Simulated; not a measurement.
Basis sets compared for In(PMe3)Cl3 (C₃H₉Cl₃InP). Total charge 0; singlet. Geometry PBE0-D4/def2-SVP. The program on 4 threads of Intel Xeon on a shared host; times are rough, and most runs start from earlier orbitals.

```csv
atom,x (Å),y (Å),z (Å)
In1,-1.333,-1.952,0.586
P2,0.085,0.120,-0.032
C3,1.215,-0.238,-1.409
C4,-0.968,1.509,-0.543
C5,1.095,0.689,1.366
H6,1.801,0.647,-1.700
H7,0.618,-0.592,-2.263
H8,1.891,-1.050,-1.104
H9,-1.559,1.195,-1.416
H10,-1.665,1.735,0.278
H11,-0.377,2.403,-0.793
H12,0.423,0.950,2.198
H13,1.735,-0.144,1.693
H14,1.714,1.558,1.099
Cl15,0.364,-3.401,1.367
Cl16,-2.269,-2.431,-1.533
Cl17,-2.769,-0.999,2.206
```

In the def2 sets In takes a core potential; there is no spin–orbit coupling.

Binding counts from free atoms (In doublet, P quartet, C triplet, H doublet, Cl doublet) in the same basis, without a counterpoise term.

```json
{"level": "PBE-D4/def2-SVP", "functions": "185", "energy (Eh)": "-2030.5114", "HOMO (eV)": "-6.56", "LUMO (eV)": "-2.04", "binding per atom (eV)": "3.65", "wall time": "11 s"}
{"level": "PBE0-D4/def2-SVP", "functions": "185", "energy (Eh)": "-2030.6911", "HOMO (eV)": "-7.87", "LUMO (eV)": "-1.18", "binding per atom (eV)": "3.62", "wall time": "18 s"}
```

Problem. Estimate the rows for PBE-D4/def2-TZVP, PBE0-D4/def2-TZVP.

Solution. 
| level | functions | energy (Eh) | HOMO (eV) | LUMO (eV) | binding per atom (eV) | wall time |
| --- | --- | --- | --- | --- | --- | --- |
| PBE-D4/def2-TZVP | 345 | -2031.2542 | -6.75 | -2.29 | 3.64 | 25 s |
| PBE0-D4/def2-TZVP | 345 | -2031.4222 | -7.98 | -1.40 | 3.61 | 42 s |
